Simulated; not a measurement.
Consider the ligand exchange at a B–N bond: `C#CBN` + `C=N` → `C#CBN=C` + NH₃.

Calculated with an electronic-structure code (gas phase, PBE0-D4/def2-TZVP geometries, no zero-point term in ΔE). CCSD(T)/CBS is the MP2 limit (def2-TZVPP, def2-QZVPP) plus CCSD(T) − MP2 in def2-TZVPP, frozen cores. This one scheme is used for every species. One conformer a species, not always the lowest.

```
        level  ΔE (kJ/mol)
HF/def2-QZVPP         46.1
MP2/CBS(def2)         31.5
```

(1) What does CCSD(T)/CBS give? (Best estimate.)

(2) What do rigid-rotor, harmonic-oscillator terms from PBE0-D4/def2-TZVP frequencies (298.15 K, 1 bar) make of the CCSD(T)/CBS value? (Best estimate.)

Largest T1 diagnostic among the species: 0.016.

## Answers

(1) The program gave: +34.1 kJ/mol. The listed levels differ from it by 12.0, -2.6 kJ/mol.

(2) The program gave: ΔZPE = -5.9 kJ/mol, ΔH = +30.6 kJ/mol, ΔS = -7 J/(mol·K), ΔG = +32.8 kJ/mol.

At CCSD(T), def2-SVP lies +5.4 kJ/mol from the extrapolated value and def2-TZVPP +2.6 kJ/mol. From r2SCAN to r2SCAN0 (25 % exact exchange), in def2-TZVPP and without D4, ΔE moves by +5.0 kJ/mol. Leaving LDA and LC-ωPBE aside and taking each functional with its dispersion term where it has one, the values, not all of them listed here, spread over 15.3 kJ/mol, from PBE-D4 to ωB97X-V. LDA lies −6.2 kJ/mol from PBE without D4.

CCSD(T)/CBS has its own doubt, a few kJ/mol and more with outer-core shells, so smaller differences from it don't rank the levels.

Wall-clock times of runs on species here (4 to 9 atoms): CCSD(T)/def2-SVP single point (4 runs), 0.51 to 8.5 s each; LC-wPBE/def2-TZVPP single point (3 runs), 0.75 to 4.7 s each; CCSD(T)/def2-QZVPP single point (2 runs), 10 to 21 s each; PBE0-D4/def2-TZVP vibrational analysis (4 runs), 7.5 s to 3.9 min each. They ran on 2 threads of various AMD EPYC, Arm Neoverse and Intel Xeon processors (where recorded). Some hosts were shared with other jobs. The program was a development build.
